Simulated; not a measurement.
Consider the formal exchange of groups at the Si–I bond: `O[SiH](F)I` + `C[SiH2]C(O)O` → `C[SiH2][SiH](O)F` + `OC(O)I`.

Computed with an electronic-structure code on PBE0-D4/def2-TZVP structures; ΔE is electronic, products minus reactants. CCSD(T)/CBS is the MP2 limit (def2-TZVPP, def2-QZVPP) plus CCSD(T) − MP2 in def2-TZVPP, frozen cores. DFT in def2-TZVPP. B3LYP here is the variant with VWN-RPA as its local correlation; programs differ in this. Elements past krypton have def2 core potentials. For I outer-core shells are correlated without core-valence functions, which leaves a few kJ/mol of doubt a bond. One conformer a species, not always the lowest.

CCSD(T)/CBS gives +118.7 kJ/mol.

(1) Another level gave +100.9 kJ/mol. Which?
A. PBE-D4/def2-TZVPP
B. CCSD/def2-TZVPP
C. B3LYP/def2-TZVPP
D. HF/def2-TZVPP

Largest T1 diagnostic among the species: 0.012.

Answers

(1) A. PBE-D4 100.9, HF/def2-TZVPP 129.4, B3LYP 110.3, CCSD/def2-TZVPP 118.5 kJ/mol.

In def2-TZVPP, CCSD(T) changes the Hartree–Fock value by −14.2 kJ/mol (the triples alone add −3.4 kJ/mol) and MP2 changes it by −5.7 kJ/mol. From PBE to PBE0 (25 % exact exchange), in def2-TZVPP and without D4, ΔE moves by +9.5 kJ/mol.

CCSD(T)/CBS has its own doubt, a few kJ/mol and more with outer-core shells, so smaller differences from it don't rank the levels.

Wall times of runs on species here (6 to 13 atoms): PBE-D4/def2-TZVPP single point (4 runs), 1.5 to 4.3 s each; MP2/def2-QZVPP single point (4 runs), 11 to 42 s each; PBE0-D4/def2-TZVP relaxation (4 runs), 17 to 51 s each; CCSD(T)/def2-TZVPP single point (4 runs), 56 s to 6.1 min each. They ran on 2 to 4 threads of various Arm Neoverse and Intel Xeon processors. The hosts were shared, and the program was a development build.
